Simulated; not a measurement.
Worked example: the enthalpy of C3H8 + HOI → C3H7I + H2O

Species: C3H8 (propane) `CCC`, singlet; HOI (hypoiodous acid) `OI`, singlet; C3H7I (2-iodopropane) `CC(C)I`, singlet; H2O (water) `O`, singlet. The partners trade H for I: C–H and O–I bonds give way to C–I and O–H.

Shapes, held fixed at every level: PBE0-D4/def2-TZVP. Programs: an electronic-structure code. The zero-point and thermal terms to 298 K, harmonic and unscaled (PBE0-D4/def2-TZVP), stand in the table.

At CCSD/def2-SVP; 1 Eh = 2625.50 kJ/mol:

| species | energy (Eh) | H(298 K) − E (kJ/mol) | tabulated ΔfH (kJ/mol) |
| --- | --- | --- | --- |
| C3H8 | -118.675811 | 285.9 | -104.4 |
| HOI | -372.307355 | 43.6 | -61.3 |
| C3H7I | -414.857017 | 263.1 | -40.3 |
| H2O | -76.171695 | 66.4 | -241.8 |

Problem. Work out the reaction enthalpy at 298 K from the calculation and from the table of heats.

Solution. 
1. Electronic: (-414.857017) + (-76.171695) − [(-118.675811) + (-372.307355)] = -0.045546 Eh = -119.6 kJ/mol.
2. Zero-point and thermal: (263.1) + (66.4) − [(285.9) + (43.6)] = 0.0 kJ/mol.
3. Computed ΔH = -119.6 kJ/mol.
4. From the heats of formation (Active Thermochemical Tables, CRC Handbook of Chemistry and Physics): (-40.3) + (-241.8) − [(-104.4) + (-61.3)] = -116.4 kJ/mol.
5. Computed less tabulated: -3.2 kJ/mol. Tabulated heats carry uncertainties of their own.

For atoms past krypton def2 sets carry core potentials with scalar relativity. Correlated rows may include outer-core shells of I, which these sets cover unevenly.

Time and hardware: 8 timed runs behind this (inputs of 3 to 11 atoms) took 0.15 s to 2 min of wall time each (median 3.6 s), on 2 to 4 threads of Arm Neoverse V1 or Arm Neoverse V2 (where recorded). Launch command of the longest: `dft run in.yaml --threads 4 --pin off --events-out ev --progress --plain --max-ram 10444MiB`. Some hosts were shared, and the program was a development build.
